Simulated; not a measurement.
cis-V(MeOH)2(malonaldehydate)2 (C8H14O6V). The state is a quartet with charge 0. Geometry PBE-D4/def2-SVP; atoms count from 1.

```xyz
29

V     0.2029    0.0444   -0.0155
O     0.1918    2.1367    0.6173
C    -0.9530    2.9558    0.3579
H     0.9439    2.4360    0.0650
H    -0.7582    4.0073    0.6587
H    -1.7779    2.5518    0.9750
H    -1.2511    2.9062   -0.7108
O    -1.8457   -0.2587    0.6512
C    -2.1048   -1.3517    1.5488
H    -2.3745   -0.3728   -0.1637
H    -3.1556   -1.3182    1.9063
H    -1.4080   -1.2233    2.3967
H    -1.8883   -2.3275    1.0666
O     2.0219    0.5627   -0.6336
C     3.0978    0.4033    0.0655
C     3.1885   -0.0844    1.3801
C     2.0823   -0.4927    2.1590
O     0.8565   -0.5063    1.7818
H     4.0457    0.7010   -0.4404
H     4.1880   -0.1472    1.8350
H     2.2823   -0.8423    3.1990
O    -0.6865    0.6899   -1.6971
C    -1.0509   -0.0642   -2.6771
C    -0.8767   -1.4606   -2.7584
C    -0.2522   -2.2457   -1.7655
O     0.2130   -1.8387   -0.6378
H    -1.5482    0.4485   -3.5337
H    -1.2295   -1.9703   -3.6673
H    -0.1535   -3.3390   -1.9629
```

Single mean-field runs in def2-TZVP are fitted with def2-universal-jkfit.

Question: Estimate the Mulliken populations from the PBE0/def2-TZVP orbitals of the program.

Answer: 
```
atom  charge (e)  spin (α − β)  d electrons
  V1        0.67          2.88         3.58
  O2       -0.38         -0.02            –
  C3       -0.22          0.00            –
  H4        0.34          0.00            –
  H5        0.13          0.00            –
  H6        0.14          0.00            –
  H7        0.15          0.00            –
  O8       -0.41         -0.03            –
  C9       -0.21          0.00            –
 H10        0.34          0.00            –
 H11        0.13          0.00            –
 H12        0.16          0.00            –
 H13        0.15          0.00            –
 O14       -0.45         -0.04            –
 C15        0.16          0.10            –
 C16       -0.27         -0.03            –
 C17        0.18          0.11            –
 O18       -0.43         -0.06            –
 H19        0.11         -0.01            –
 H20        0.12          0.00            –
 H21        0.10         -0.01            –
 O22       -0.44         -0.05            –
 C23        0.13          0.12            –
 C24       -0.27         -0.03            –
 C25        0.14          0.12            –
 O26       -0.40         -0.05            –
 H27        0.10         -0.01            –
 H28        0.12          0.00            –
 H29        0.11         -0.01            –
```
Mulliken values depend strongly on the basis.

Question: Where does the spin sit?

Answer: Summed by element: V 2.88, O -0.24, C 0.39, H -0.02, of 3 unpaired in all. Largest on single atoms: V1 2.88, C25 0.12, C23 0.12.

Question: And the Mayer bond orders between heavy atoms (over 0.3)?

Answer: V1–O2 0.31 (2.19 Å); V1–O14 0.54 (1.99 Å); V1–O18 0.50 (1.99 Å); V1–O22 0.49 (2.01 Å); V1–O26 0.55 (1.98 Å); O2–C3 0.94 (1.43 Å); O8–C9 0.92 (1.44 Å); O14–C15 1.41 (1.29 Å); C15–C16 1.40 (1.41 Å); C16–C17 1.36 (1.41 Å); C17–O18 1.51 (1.28 Å); O22–C23 1.47 (1.29 Å); C23–C24 1.39 (1.41 Å); C24–C25 1.35 (1.41 Å); C25–O26 1.47 (1.29 Å).
